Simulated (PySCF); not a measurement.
Electronic structure of Po (polonium, neutral) at the PW91 level

Configuration: [Xe] 4f14 5d10 6s1 6p5, high-spin 3P determinant (an excited configuration). Computed with PySCF 2.14 in aug-cc-pwCVTZ-DK3, with scalar relativity by spin-free X2C-1e.

* Total energy: -22197.31 hartree
* One-electron energy: -30309.74 hartree
* Hartree (Coulomb) energy: 8527.48 hartree
* Exchange-correlation energy: -415.05 hartree
* ⟨S²⟩: 2.0058
* ⟨L²⟩: 2.023
* Sum of ⟨r⟩: 51.28 bohr
* Sum of ⟨r²⟩: 77.99 bohr²
* Traceless quadrupole moment −½Σ⟨3z² − r²⟩ along its main axis: 3.18 e·bohr²
* Langevin diamagnetic susceptibility: -61.8 ×10⁻⁶ cm³/mol
* Time after the integrals: about 6 core-seconds

```tsv
shell	electrons	mean orbital energy (hartree)	spread (hartree)	rms radius, mean of both spins (bohr)
1s α	1	-3411.60669	0	0.0175
1s β	1	-3411.60422	0	0.0175
2s α	1	-615.82460	0	0.0706
2s β	1	-615.82367	0	0.0706
2p α	3	-528.56785	0.00177	0.0653
2p β	3	-528.56674	0.00107	0.0653
3s α	1	-149.59397	0	0.180
3s β	1	-149.59278	0	0.180
3p α	3	-124.59417	0.00364	0.183
3p β	3	-124.59295	0.00298	0.183
3d α	5	-98.47170	0.00324	0.168
3d β	5	-98.47061	0.00264	0.168
4s α	1	-34.83842	0	0.393
4s β	1	-34.83654	0	0.393
4p α	3	-26.58537	0.00700	0.420
4p β	3	-26.58332	0.00602	0.420
4d α	5	-16.89248	0.00696	0.445
4d β	5	-16.89015	0.00590	0.445
4f α	7	-6.43014	0.00755	0.468
4f β	7	-6.42758	0.00629	0.468
5s α	1	-6.34943	0	0.857
5s β	1	-6.34461	0	0.857
5p α	3	-3.98344	0.01517	0.974
5p β	3	-3.97740	0.01174	0.974
5d α	5	-1.27942	0.02038	1.26
5d β	5	-1.26370	0.01139	1.26
6s α	1	-0.67509	0	2.16
6p α	3	-0.25098	0.03428	2.94
6p β	2	-0.21066	0	2.94
```

Spin-orbit coupling, absent here, splits the open shell strongly.

Densities and radii are taken from the X2C orbitals without a picture-change correction, which distorts them close to the nucleus.
